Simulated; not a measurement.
The input (input.yaml):

```yaml
crystal:
  periodic: [false, false, false]
  atoms:
    - { symbol: B, position_ang: [-0.4996, -0.1508, -0.3834] }
    - { symbol: H, position_ang: [-0.3597, -0.345, 1.1136] }
    - { symbol: O, position_ang: [-0.383, -1.3878, -0.9016] }
    - { symbol: O, position_ang: [-1.4534, 0.7376, -0.7267] }
    - { symbol: H, position_ang: [1.6287, 0.4665, 0.4809] }
    - { symbol: F, position_ang: [0.9912, 0.6241, -0.5209] }
    - { symbol: H, position_ang: [0.5142, -0.2239, 1.5413] }
    - { symbol: F, position_ang: [1.664, 0.1391, 1.6318] }
    - { symbol: H, position_ang: [-0.7716, -1.5069, -1.7663] }
    - { symbol: H, position_ang: [-1.3308, 1.6472, -0.4687] }
basis:
  gaussian: { orbitals: def2-SVP }
hamiltonian:
  xc: pbe
relax:
  f_tol: 0.15
  max_steps: 25
  restrain:
    - { distance: [0, 5], at: 2.71, k: 30.0 }
    - { distance: [4, 7], at: 2.18, k: 30.0 }
    - { distance: [6, 1], at: 1.92, k: 30.0 }
    - { distance: [0, 1], at: 1.15, k: 30.0 }
    - { distance: [4, 5], at: 0.88, k: 30.0 }
    - { distance: [6, 7], at: 0.88, k: 30.0 }
output:
  orbitals: {}
```

Command:

```bash
$ dft run input.yaml --threads 2 --pin off --max-ram 3072MiB --backend cpu --events-out ev --progress --plain --runs-dir out
```

Hardware: 2 threads of Arm Neoverse V2, on a shared host.

Roughly how long does this run take, and how much memory?

25 s, with a peak of 0.12 GiB, for 19 ionic steps.
